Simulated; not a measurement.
`[CH3][GeH2][SH]` + `O=CO` → `[CH3][GeH2][O]C=O` + H₂S  (ligand exchange at a Ge–S bond)

Gas-phase electronic energies from the program, PBE0-D4/def2-TZVP geometries. CCSD(T)/CBS adds triple-zeta CCSD(T) − MP2 to the extrapolated MP2 energy (def2 sets, frozen cores). This one scheme is used for every species. Functionals use def2-TZVPP. B3LYP here is the variant with VWN-RPA as its local correlation; programs differ in this. For Ge outer-core shells are correlated without core-valence functions, which leaves a few kJ/mol of doubt a bond. Scalar relativity is left out up to krypton. One conformer a species, not always the lowest.

`[CH3][GeH2][SH]`:

```xyz
9

C     0.016   -1.236   -0.645
Ge   -0.125    0.631   -0.118
S     0.433    0.688    2.042
H    -0.243   -1.347   -1.698
H    -0.665   -1.845   -0.048
H     1.035   -1.592   -0.493
H    -1.560    1.165   -0.290
H     0.842    1.523   -0.920
H     0.267    2.014    2.170
```

`O=CO`:

```xyz
5

O     1.023   -0.812    0.279
C    -0.037   -0.406   -0.090
O    -0.439    0.866   -0.025
H    -0.830   -1.024   -0.535
H     0.284    1.376    0.371
```

`[CH3][GeH2][O]C=O`:

```xyz
11

C    -1.024   -1.240    0.095
Ge   -0.071    0.179    1.003
O     1.451    0.605    0.045
C     1.232    1.122   -1.144
O     0.146    1.313   -1.628
H    -0.342   -2.062   -0.127
H    -1.823   -1.615    0.737
H    -1.450   -0.861   -0.832
H     0.576   -0.279    2.318
H    -0.869    1.473    1.190
H     2.175    1.365   -1.659
```

H₂S:

Z-matrix (Å, degrees):
```
S
H 1 1.341
H 1 1.341 2 92.3
```

CCSD(T)/CBS gives +3.2 kJ/mol.

Task: Another level gave +3.7 kJ/mol. Which?
A. CAM-B3LYP-D4/def2-TZVPP
B. revPBE/def2-TZVPP
C. LDA (SPW92)/def2-TZVPP
D. B3LYP-D4/def2-TZVPP

Result: D. B3LYP-D4 3.7, revPBE 16.7, LDA (SPW92) 9.0, CAM-B3LYP-D4 -0.5 kJ/mol.

Largest T1 diagnostic among the species: 0.016.

At CCSD(T), def2-SVP lies −7.2 kJ/mol from the extrapolated value and def2-TZVPP −3.0 kJ/mol. Leaving LDA and LC-ωPBE aside and taking each functional with its dispersion term where it has one, the values, not all of them listed here, spread over 14.1 kJ/mol, from CAM-B3LYP-D4 to HSE06-D4. LDA lies −5.0 kJ/mol from PBE without D4.

CCSD(T)/CBS has its own doubt, a few kJ/mol and more with outer-core shells, so smaller differences from it don't rank the levels.

Wall-clock times of runs on species here (3 to 11 atoms): PBE0-D4/def2-TZVPP single point (4 runs), 0.25 to 3.9 s each; LC-wPBE/def2-TZVPP single point (3 runs), 1.6 to 3.2 s each; CAM-B3LYP-D4/def2-TZVPP single point (4 runs), 0.25 to 4.6 s each; B3LYP-D4/def2-TZVPP single point (4 runs), 0.25 to 6 s each; PBE0-D4/def2-TZVP relaxation (4 runs), 0.6 to 60 s each; PBE0-D4/def2-TZVP vibrational analysis (4 runs), 2.9 s to 3.5 min each. They ran on 2 to 4 threads of various AMD EPYC and Arm Neoverse processors (where recorded). Some hosts were shared with other jobs. The program was a development build.
